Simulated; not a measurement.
Eu3+, 60 electrons, occupied as [Xe] 4f6 (the NIST ground configuration). Calculated with a radial shooting solver on a logarithmic mesh with Libxc functionals: Dirac Kohn-Sham, BLYP, spin-unpolarised, spherical densities, finite nucleus; open shells fill j = l - 1/2 first; Fermi nuclear charge, rms radius 5.1115 fm.

Normalised radial functions P(r) = r R(r) (large component), r in bohr:

r,4d5/2,5p3/2,4f7/2
0.001636,0.0000,0.0015,0.0000
0.0022,0.0001,0.0027,0.0000
0.002934,0.0001,0.0046,0.0000
0.003913,0.0003,0.0078,0.0000
0.005219,0.0006,0.0131,0.0000
0.00696,0.0015,0.0217,0.0000
0.009358,0.0033,0.0357,0.0000
0.01248,0.0074,0.0565,0.0001
0.01665,0.0159,0.0864,0.0002
0.0222,0.0334,0.1256,0.0005
0.02961,0.0677,0.1706,0.0014
0.03982,0.1331,0.2101,0.0039
0.0531,0.2410,0.2179,0.0101
0.07083,0.4015,0.1635,0.0252
0.09447,0.5972,0.0263,0.0589
0.126,0.7578,-0.1660,0.1272
0.1694,0.7453,-0.3097,0.2546
0.2259,0.4158,-0.2476,0.4470
0.3013,-0.2335,0.0560,0.6908
0.4019,-0.9557,0.3999,0.9244
0.5361,-1.3569,0.4387,1.0573
0.715,-1.2350,0.0335,1.0279
0.9613,-0.7683,-0.5651,0.8527
1.282,-0.3342,-0.9058,0.6157
1.71,-0.0956,-0.8319,0.3825
2.281,-0.0163,-0.5059,0.1989
3.042,-0.0014,-0.2022,0.0824
4.09,0.0000,-0.0460,0.0235
5.455,0.0000,-0.0055,0.0042
7.275,0.0000,-0.0003,0.0004

4d5/2: eigenvalue -163.51 eV, 1 radial node at r = 0.275 bohr, <r> = 0.656 bohr, 90 % of the charge inside 0.986 bohr. 5p3/2: eigenvalue -49.406 eV, 3 radial nodes at r = 0.0985, 0.289, 0.727 bohr, <r> = 1.59 bohr, 90 % of the charge inside 2.31 bohr. 4f7/2 (empty): eigenvalue -32.384 eV, 0 radial nodes, <r> = 0.886 bohr, 90 % of the charge inside 1.51 bohr.

The run behind this took 0.19 s (wall time) on one thread (processor not recorded).
